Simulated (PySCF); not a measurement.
# Steps of a relaxation of Eu(Cp)(COT)

Eu(Cp)(COT) (singlet in the valence; each metal's 4f electrons, 6 of them, lie in its core potential, out of spins and levels). PySCF 2.14.0, RKS PBE0, Eu lcecp-1-SVP with ECP52, C def2-SVP, H def2-SVP; non-relativistic Hamiltonian with scalar-relativistic core potentials where named; density fitting; no spin-orbit coupling. Origin of the start: template. Columns: position (Å) and force (eV/Å). Energies are counted from the last step; some of the 9 steps are shown. Forces carry noise of the integration grid, about 0.01 to 0.03 eV/Å.

Run from Python with OMP_NUM_THREADS=8. Where DIIS fails, smearing, a level shift and second-order steps follow.
It took 6.5 min on 8 threads of Arm Neoverse V1 (shared host), from the converged density of the start.

```xyz
27
step 0  E = 0.218 eV
Eu    0.0000    0.0000    0.1272     0.00    0.00   -1.47
C     1.2100    0.0000    2.4341    -0.24    0.00    0.42
C     0.3739    1.1508    2.4341    -0.08   -0.23    0.42
C    -0.9789    0.7112    2.4341     0.20   -0.14    0.42
C    -0.9789   -0.7112    2.4341     0.20    0.14    0.42
C     0.3739   -1.1508    2.4341    -0.08    0.23    0.42
H     2.3000    0.0000    2.4841    -0.01    0.00   -0.08
H     0.7107    2.1874    2.4841     0.00   -0.01   -0.08
H    -1.8607    1.3519    2.4841     0.01   -0.01   -0.08
H    -1.8607   -1.3519    2.4841     0.01    0.01   -0.08
H     0.7107   -2.1874    2.4841     0.00    0.01   -0.08
C     1.8500    0.0000   -1.7068    -0.08    0.00   -0.23
C     1.3081   -1.3081   -1.7068    -0.05    0.05   -0.23
C     0.0000   -1.8500   -1.7068     0.01    0.08   -0.23
C    -1.3081   -1.3081   -1.7068     0.04    0.05   -0.23
C    -1.8500    0.0000   -1.7068     0.08    0.00   -0.23
C    -1.3081    1.3081   -1.7068     0.04   -0.05   -0.23
C     0.0000    1.8500   -1.7068     0.01   -0.08   -0.23
C     1.3081    1.3081   -1.7068    -0.05   -0.05   -0.23
H     2.9400    0.0000   -1.7568     0.08    0.00    0.20
H     2.0789   -2.0789   -1.7568     0.05   -0.05    0.20
H     0.0000   -2.9400   -1.7568     0.00   -0.08    0.20
H    -2.0789   -2.0789   -1.7568    -0.05   -0.05    0.20
H    -2.9400    0.0000   -1.7568    -0.08    0.00    0.20
H    -2.0789    2.0789   -1.7568    -0.05    0.05    0.20
H     0.0000    2.9400   -1.7568     0.00    0.08    0.20
H     2.0789    2.0789   -1.7568     0.05    0.05    0.20
```

```xyz
27
step 3  E = 0.012 eV
Eu    0.0001    0.0000    0.0676     0.00    0.00   -0.51
C     1.2046    0.0000    2.4682     0.06    0.00    0.03
C     0.3722    1.1456    2.4679     0.02    0.05    0.03
C    -0.9744    0.7080    2.4676    -0.05    0.03    0.03
C    -0.9744   -0.7080    2.4676    -0.05   -0.03    0.03
C     0.3722   -1.1456    2.4679     0.02   -0.05    0.03
H     2.2950    0.0000    2.4685     0.02    0.00    0.05
H     0.7090    2.1827    2.4687     0.01    0.02    0.05
H    -1.8566    1.3490    2.4676    -0.02    0.01    0.05
H    -1.8566   -1.3490    2.4676    -0.02   -0.01    0.05
H     0.7090   -2.1827    2.4687     0.01   -0.02    0.05
C     1.8508    0.0000   -1.7728     0.01    0.00    0.03
C     1.3088   -1.3088   -1.7732     0.01   -0.01    0.03
C     0.0000   -1.8508   -1.7728     0.00   -0.01    0.03
C    -1.3089   -1.3088   -1.7726    -0.01   -0.01    0.03
C    -1.8507    0.0000   -1.7731    -0.01    0.00    0.03
C    -1.3089    1.3088   -1.7726    -0.01    0.01    0.03
C     0.0000    1.8508   -1.7728     0.00    0.01    0.03
C     1.3088    1.3088   -1.7732     0.01    0.01    0.03
H     2.9426    0.0000   -1.6946    -0.04    0.00   -0.01
H     2.0808   -2.0808   -1.6948    -0.03    0.03   -0.01
H     0.0000   -2.9426   -1.6943     0.00    0.04   -0.01
H    -2.0809   -2.0808   -1.6941     0.03    0.03   -0.01
H    -2.9425    0.0000   -1.6944     0.04    0.00   -0.01
H    -2.0809    2.0808   -1.6941     0.03   -0.03   -0.01
H     0.0000    2.9426   -1.6943     0.00   -0.04   -0.01
H     2.0808    2.0808   -1.6948    -0.03   -0.03   -0.01
```

```xyz
27
step 5  E = 0.002 eV
Eu    0.0003    0.0000    0.0483     0.00    0.00   -0.16
C     1.2058    0.0000    2.4782    -0.02    0.00    0.00
C     0.3726    1.1468    2.4778    -0.01   -0.02    0.00
C    -0.9755    0.7087    2.4773     0.02   -0.01    0.00
C    -0.9755   -0.7087    2.4773     0.02    0.01    0.00
C     0.3726   -1.1468    2.4778    -0.01    0.02    0.00
H     2.2964    0.0000    2.4978     0.01    0.00    0.02
H     0.7095    2.1840    2.4975     0.00    0.01    0.01
H    -1.8579    1.3497    2.4959    -0.01    0.01    0.01
H    -1.8579   -1.3497    2.4959    -0.01   -0.01    0.01
H     0.7095   -2.1840    2.4975     0.00   -0.01    0.01
C     1.8495    0.0000   -1.7870    -0.04    0.00    0.02
C     1.3079   -1.3079   -1.7870    -0.03    0.03    0.02
C     0.0000   -1.8496   -1.7867     0.00    0.04    0.02
C    -1.3079   -1.3079   -1.7863     0.03    0.03    0.02
C    -1.8495    0.0000   -1.7866     0.04    0.00    0.02
C    -1.3079    1.3079   -1.7863     0.03   -0.03    0.02
C     0.0000    1.8496   -1.7867     0.00   -0.04    0.02
C     1.3079    1.3079   -1.7870    -0.03   -0.03    0.02
H     2.9383    0.0000   -1.7029     0.06    0.00   -0.01
H     2.0777   -2.0777   -1.7026     0.04   -0.04   -0.01
H     0.0000   -2.9383   -1.7022     0.00   -0.06   -0.01
H    -2.0778   -2.0777   -1.7018    -0.04   -0.04   -0.01
H    -2.9382    0.0000   -1.7019    -0.05    0.00   -0.01
H    -2.0778    2.0777   -1.7018    -0.04    0.04   -0.01
H     0.0000    2.9383   -1.7022     0.00    0.06   -0.01
H     2.0777    2.0777   -1.7026     0.04    0.04   -0.01
```

Where does the relaxation end?

It converges at step 8 in Cs:
```xyz
27
step 8  E = 0
Eu    0.0004    0.0000    0.0434
C     1.2055    0.0000    2.4813
C     0.3724    1.1466    2.4808
C    -0.9754    0.7086    2.4801
C    -0.9754   -0.7086    2.4801
C     0.3724   -1.1466    2.4808
H     2.2962    0.0000    2.5103
H     0.7094    2.1839    2.5096
H    -1.8578    1.3497    2.5079
H    -1.8578   -1.3497    2.5079
H     0.7094   -2.1839    2.5096
C     1.8501    0.0000   -1.7872
C     1.3083   -1.3083   -1.7871
C     0.0001   -1.8501   -1.7868
C    -1.3083   -1.3083   -1.7863
C    -1.8500    0.0000   -1.7864
C    -1.3083    1.3083   -1.7863
C     0.0001    1.8501   -1.7868
C     1.3083    1.3083   -1.7871
H     2.9410    0.0000   -1.7119
H     2.0796   -2.0796   -1.7116
H     0.0001   -2.9409   -1.7110
H    -2.0796   -2.0796   -1.7104
H    -2.9409    0.0000   -1.7103
H    -2.0796    2.0796   -1.7104
H     0.0001    2.9409   -1.7110
H     2.0796    2.0796   -1.7116
```

How did the contacts change?


```tsv
contact	start (Å)	end (Å)
Eu1–C4 (Cp)	2.605	2.719
Eu1–C13 (COT)	2.605	2.602
Eu1–C15 (COT)	2.605	2.602
```


No frequency check is given that shows the relaxed geometry to be a minimum. An lcecp potential fixes the number of 4f electrons, so in runs with it no electron can move into or out of that shell.
